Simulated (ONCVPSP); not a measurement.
Building the ONCV potential for fluorine (PBE, scalar-relativistic).

fluorine (F), optimised norm-conserving Vanderbilt (ONCV), made with ONCVPSP 4.0.1 (PBE, scalar-relativistic). Core [He], reference 2s2 2p5. Waves: 2s: rc 0.80 bohr, ncon 3, nbas 8, qcut 10.3 1/bohr, 2 projectors, debl 1.4 Ha; 2p: rc 1.35 bohr, ncon 3, nbas 5, qcut 9.9 1/bohr, 2 projectors, debl 1.4 Ha; d scattering state at 0.04 Ha: rc 1.15 bohr, ncon 4, nbas 7, qcut 10 1/bohr, 2 projectors, debl 1.3 Ha. Local part: polynomial inside 0.60 bohr (lpopt 5, dvloc0 2 Ha). Core correction: none.

All-electron outer shells of the reference configuration (PBE, scalar-relativistic, ld1.x):

```csv
shell,level (eV),outermost node (bohr),outermost maximum (bohr)
1s,-663.37,–,0.11
2s,-29.90,0.24,0.76
2p,-11.11,–,0.71
```

Question: Does the generator finish with these settings?

Answer: No. ONCVPSP 4.0.1 stopped with "test_data: must have ncon+3 <= nbas <= ncon+5, l= 1": the input breaks a rule of the program on the basis size: nbas must lie between ncon + 3 and ncon + 5.

The ONCVPSP run behind this lasted 0.01 s of wall time on one thread (processor not recorded).
